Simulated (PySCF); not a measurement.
Isomers of C5H12N2Si, from PBE0-D3(BJ)/def2-SVP geometry optimisation, gas phase (PySCF). One conformer each, no zero-point energy, no frequencies.

Problem. Which isomer lies lowest at this level?
A. `[CH3:1]/[N:2]=[CH:3]/[C@@H:4]1[CH2:5][NH:6][SiH2:7][CH2:8]1` with N2–C3–C4–C5 -123°, C3–C4–C5–N6 -80°, C4–C5–N6–Si7 -28°, C5–N6–Si7–C8 6°, N6–Si7–C8–C4 17°: A = 3439, B = 933.5, C = 888.1 MHz, dipole 1.20 D
B. `[CH2:1]=[CH:2][CH2:3][N:4]([SiH3:5])/[N:6]=[CH:7]/[CH3:8]` with C1–C2–C3–N4 -123°, C2–C3–N4–Si5 80°, C3–N4–N6–C7 171°: A = 2507, B = 971.9, C = 768.3 MHz, dipole 0.70 D
C. `[CH2:1]=[CH:2][CH2:3][C@H:4]1[CH2:5][NH:6][SiH2:7][NH:8]1` with C1–C2–C3–C4 -121°, C2–C3–C4–C5 62°, C3–C4–C5–N6 160°, C4–C5–N6–Si7 -31°, C5–N6–Si7–N8 12°, N6–Si7–N8–C4 12°: A = 4544, B = 895.5, C = 793.8 MHz, dipole 0.52 D
D. `[CH3:1][SiH:2]([CH3:3])[N:4]1[CH2:5][CH2:6][CH:7]=[N:8]1` with C1–Si2–N4–C5 38°, Si2–N4–C5–C6 173°, N4–C5–C6–C7 -16°, C5–C6–C7–N8 12°, Si2–N4–N8–C7 -169°: A = 3185, B = 1178, C = 919.2 MHz, dipole 1.99 D

Solution. C. That is `C=CC[C@H]1CN[SiH2]N1`, 2.6 kcal/mol below the next.

```json
{"SMILES": "C=CC[C@H]1CN[SiH2]N1", "mapped SMILES": "[CH2:1]=[CH:2][CH2:3][C@H:4]1[CH2:5][NH:6][SiH2:7][NH:8]1", "E (Eh)": "-595.97589", "relative (kcal/mol)": "0.0", "relative (kJ/mol)": "0.0", "dipole (D)": "0.52"}
{"SMILES": "C[SiH](C)N1CCC=N1", "mapped SMILES": "[CH3:1][SiH:2]([CH3:3])[N:4]1[CH2:5][CH2:6][CH:7]=[N:8]1", "E (Eh)": "-595.97174", "relative (kcal/mol)": "2.6", "relative (kJ/mol)": "10.9", "dipole (D)": "1.99"}
{"SMILES": "C/N=C/[C@@H]1CN[SiH2]C1", "mapped SMILES": "[CH3:1]/[N:2]=[CH:3]/[C@@H:4]1[CH2:5][NH:6][SiH2:7][CH2:8]1", "E (Eh)": "-595.96418", "relative (kcal/mol)": "7.3", "relative (kJ/mol)": "30.8", "dipole (D)": "1.20"}
{"SMILES": "C=CCN([SiH3])/N=C/C", "mapped SMILES": "[CH2:1]=[CH:2][CH2:3][N:4]([SiH3:5])/[N:6]=[CH:7]/[CH3:8]", "E (Eh)": "-595.90127", "relative (kcal/mol)": "46.8", "relative (kJ/mol)": "195.9", "dipole (D)": "0.70"}
```

As drawn, the lowest has an N–H bond, which the highest lacks; the highest has a C=N bond and an N–N linkage, which the lowest lacks.

Run times: 4 timed runs behind this (PBE0-D3(BJ)/def2-SVP geometry optimisation; inputs of 20 atoms) took 1.7 to 3.6 min of wall time each, on one thread of AMD EPYC or Arm Neoverse V2. The hosts were shared with other jobs, which can slow a run.
